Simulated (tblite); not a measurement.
Species: C8H7P.
Numbering: `[CH:1]#[C:2][CH2:3][P:4]([C:5]#[CH:6])[C:7]#[C:8][CH3:9]` (hydrogens: H10 on C1; H11, H12 on C3; H13 on C6; H14, H15, H16 on C9)

Computed with GFN2-xTB (tblite), gas phase: L-BFGS steps from a force-field or distance-geometry start until the largest atomic force falls under 0.01 eV/Å.

Step 29: E = -625.6330 eV
```
atom  x, y, z in Å  |  force x, y, z in eV/Å
C1      3.5044    1.5050    0.2482    0.025   0.035   0.021
C2      2.6464    0.7744   -0.1539   -0.012   0.000   0.003
C3      1.6309   -0.1746   -0.5306   -0.026  -0.020  -0.007
P4      0.7448   -0.7885    1.0312    0.001   0.007  -0.004
C5      0.1909   -2.3214    0.3421   -0.017  -0.026  -0.015
C6     -0.0796   -3.4449    0.0094   -0.019   0.002  -0.018
C7     -0.7726    0.1008    0.8427    0.050  -0.014  -0.016
C8     -1.7895    0.7466    0.8837    0.020  -0.010   0.053
C9     -3.0157    1.5083    0.9438    0.030  -0.011   0.001
H10     4.2578    2.1539    0.5765    0.031   0.068  -0.020
H11     2.1068   -1.0293   -1.0213   -0.018  -0.062   0.036
H12     0.9055    0.2690   -1.2181   -0.008   0.035   0.002
H13    -0.3502   -4.4019   -0.3290   -0.017  -0.026  -0.014
H14    -3.0888    1.9767    1.9257   -0.060   0.023  -0.012
H15    -3.0264    2.2838    0.1783    0.019  -0.006  -0.014
H16    -3.8723    0.8511    0.7948    0.002   0.004   0.003
```

Step 30: E = -625.6338 eV
```
atom  x, y, z in Å  |  force x, y, z in eV/Å
C1      3.5025    1.5063    0.2465    0.052   0.062   0.034
C2      2.6448    0.7748   -0.1535   -0.044  -0.030  -0.025
C3      1.6304   -0.1756   -0.5287   -0.038  -0.033  -0.008
P4      0.7470   -0.7872    1.0353    0.027  -0.049   0.005
C5      0.1912   -2.3212    0.3470   -0.016  -0.024  -0.018
C6     -0.0815   -3.4421    0.0070   -0.018   0.011  -0.018
C7     -0.7700    0.1000    0.8497    0.073  -0.025  -0.028
C8     -1.7860    0.7463    0.8882   -0.012   0.013   0.046
C9     -3.0121    1.5067    0.9424   -0.001   0.006   0.003
H10     4.2547    2.1571    0.5729    0.039   0.073  -0.015
H11     2.1047   -1.0314   -1.0195   -0.008  -0.058   0.044
H12     0.9030    0.2643   -1.2161   -0.009   0.049   0.000
H13    -0.3541   -4.3969   -0.3376   -0.012  -0.011  -0.003
H14    -3.0912    1.9775    1.9220   -0.052   0.030   0.014
H15    -3.0234    2.2806    0.1762    0.033   0.006  -0.031
H16    -3.8677    0.8497    0.7918   -0.015  -0.020   0.000
```

Step 31: E = -625.6351 eV
```
atom  x, y, z in Å  |  force x, y, z in eV/Å
C1      3.5004    1.5089    0.2442    0.062   0.075   0.037
C2      2.6432    0.7750   -0.1521   -0.059  -0.051  -0.050
C3      1.6295   -0.1777   -0.5261   -0.032  -0.033  -0.005
P4      0.7500   -0.7866    1.0408    0.058  -0.115   0.011
C5      0.1912   -2.3216    0.3530   -0.014  -0.019  -0.021
C6     -0.0847   -3.4389    0.0032   -0.017   0.016  -0.019
C7     -0.7661    0.0985    0.8586    0.082  -0.027  -0.037
C8     -1.7808    0.7460    0.8965   -0.045   0.037   0.034
C9     -3.0072    1.5048    0.9410   -0.042   0.027   0.008
H10     4.2512    2.1638    0.5669    0.030   0.062  -0.016
H11     2.1015   -1.0352   -1.0166    0.003  -0.042   0.055
H12     0.9005    0.2593   -1.2137   -0.007   0.058   0.005
H13    -0.3600   -4.3906   -0.3495   -0.005   0.009   0.011
H14    -3.0965    1.9797    1.9170   -0.037   0.034   0.038
H15    -3.0184    2.2761    0.1727    0.052   0.014  -0.047
H16    -3.8614    0.8475    0.7876   -0.029  -0.046  -0.004
```

Step 32: E = -625.6369 eV
```
atom  x, y, z in Å  |  force x, y, z in eV/Å
C1      3.4980    1.5132    0.2413    0.042   0.066   0.024
C2      2.6414    0.7747   -0.1496   -0.045  -0.050  -0.066
C3      1.6281   -0.1810   -0.5223   -0.004  -0.016   0.003
P4      0.7543   -0.7880    1.0481    0.077  -0.165   0.014
C5      0.1906   -2.3227    0.3600   -0.011  -0.013  -0.025
C6     -0.0897   -3.4349   -0.0022   -0.017   0.015  -0.023
C7     -0.7608    0.0959    0.8699    0.067  -0.012  -0.035
C8     -1.7735    0.7460    0.9100   -0.067   0.054   0.016
C9     -3.0012    1.5027    0.9397   -0.078   0.043   0.013
H10     4.2468    2.1752    0.5576    0.000   0.029  -0.023
H11     2.0971   -1.0414   -1.0121    0.016  -0.015   0.066
H12     0.8983    0.2542   -1.2109   -0.001   0.058   0.022
H13    -0.3683   -4.3824   -0.3653    0.001   0.026   0.025
H14    -3.1058    1.9843    1.9107   -0.015   0.029   0.050
H15    -3.0101    2.2696    0.1671    0.072   0.015  -0.053
H16    -3.8526    0.8435    0.7814   -0.036  -0.065  -0.006
```

Question: Estimate the geometry and energy of step 33. (The exact step hangs on the optimiser's Hessian estimate; all steps are aligned on step 32, rigid shifts and turns removed.)

Answer: E = -625.6390 eV, largest force 0.170 eV/Å
```
atom  x, y, z in Å  |  force x, y, z in eV/Å
C1      3.4954    1.5187    0.2380   -0.007   0.032  -0.005
C2      2.6401    0.7738   -0.1463    0.000  -0.024  -0.067
C3      1.6265   -0.1850   -0.5176    0.033   0.010   0.016
P4      0.7596   -0.7926    1.0561    0.063  -0.157   0.011
C5      0.1892   -2.3241    0.3663   -0.007  -0.007  -0.031
C6     -0.0960   -3.4307   -0.0086   -0.017   0.006  -0.029
C7     -0.7550    0.0927    0.8812    0.024   0.022  -0.016
C8     -1.7655    0.7465    0.9269   -0.060   0.049  -0.005
C9     -2.9956    1.5012    0.9390   -0.087   0.042   0.013
H10     4.2417    2.1897    0.5459   -0.039  -0.015  -0.031
H11     2.0922   -1.0488   -1.0058    0.032   0.015   0.066
H12     0.8970    0.2503   -1.2077    0.008   0.045   0.049
H13    -0.3777   -4.3733   -0.3821    0.000   0.025   0.032
H14    -3.1177    1.9907    1.9045    0.008   0.015   0.038
H15    -2.9988    2.2622    0.1597    0.080   0.005  -0.040
H16    -3.8429    0.8377    0.7743   -0.030  -0.063  -0.003
```

The energy changes by -0.0021 eV. The first-order estimate −F·Δx gives -0.0029 eV and the mean of the old and new forces, exact on a quadratic surface, -0.0021 eV. The step makes an angle of 80° with the force vector and moves no atom by more than 0.021 Å.

Hardware: one thread, Arm Neoverse N1 (shared host).
